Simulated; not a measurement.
`O[SiH2][S][GeH3]` + `C=C[SiH](O)O` → `C=C[SiH](O)O[SiH2]O` + `[SH][GeH3]`  (ligand exchange at the Si–S bond)

Program: an electronic-structure code. Geometries: PBE0-D4/def2-TZVP. ΔE: electronic, gas phase. CCSD(T)/CBS is the MP2 limit (def2-TZVPP, def2-QZVPP) plus CCSD(T) − MP2 in def2-TZVPP, frozen cores. Functionals use def2-TZVPP. B3LYP here is the variant with VWN-RPA as its local correlation; programs differ in this. For Ge outer-core shells are correlated without core-valence functions, which leaves a few kJ/mol of doubt a bond. Scalar relativity is left out up to krypton. One conformer a species, not always the lowest.

| level | ΔE (kJ/mol) | difference from CCSD(T)/CBS |
| --- | --- | --- |
| PBE-D4 | -41.7 | 13.8 |
| r2SCAN-D4 | -53.5 | 2.0 |
| PBE0-D4 | -47.1 | 8.4 |
| B3LYP-D4 | -61.0 | -5.5 |
| ωB97X-V | -57.7 | -2.2 |
| ωB97M-V | -57.1 | -1.6 |
| B2PLYP | -59.1 | -3.6 |
| PBE | -40.3 | 15.2 |
| r2SCAN | -52.6 | 2.9 |
| PBE0 | -45.7 | 9.8 |
| B3LYP | -59.3 | -3.8 |
| HF/def2-TZVPP | -75.3 | -19.8 |
| MP2/def2-TZVPP | -54.2 | 1.3 |
| SCS-MP2/def2-TZVPP | -60.2 | -4.7 |
| CCSD/def2-TZVPP | -62.7 | -7.2 |
| CCSD(T)/def2-TZVPP | -59.1 | -3.6 |
| HF/def2-QZVPP | -77.5 | -22.0 |
| MP2/def2-QZVPP | -52.9 | 2.6 |
| SCS-MP2/def2-QZVPP | -58.8 | -3.3 |
| HF/CBS(def2) | -77.8 | -22.3 |
| MP2/CBS(def2) | -50.6 | 4.9 |
| CCSD/CBS(def2) | -59.1 | -3.6 |
| CCSD(T)/CBS | -55.5 | 0 |

Largest T1 diagnostic among the species: 0.012.

In def2-TZVPP, CCSD(T) changes the Hartree–Fock value by +16.2 kJ/mol (the triples alone add +3.6 kJ/mol) and MP2 changes it by +21.1 kJ/mol. From PBE to PBE0 (25 % exact exchange), in def2-TZVPP and without D4, ΔE moves by −5.4 kJ/mol.

CCSD(T)/CBS has its own doubt, a few kJ/mol and more with outer-core shells, so smaller differences from it don't rank the levels.

Wall-clock times of runs on species here (6 to 15 atoms): PBE-D4/def2-TZVPP single point (4 runs), 1 to 3.9 s each on 2 to 4 threads, plus one NVIDIA H100 GPU for one of the runs; PBE0-D4/def2-TZVP vibrational analysis (2 runs), 33 s to 2.1 min each on 2 to 4 threads. They ran on various AMD EPYC and Arm Neoverse processors (where recorded). Some hosts and some GPUs were shared, and the program was a development build.
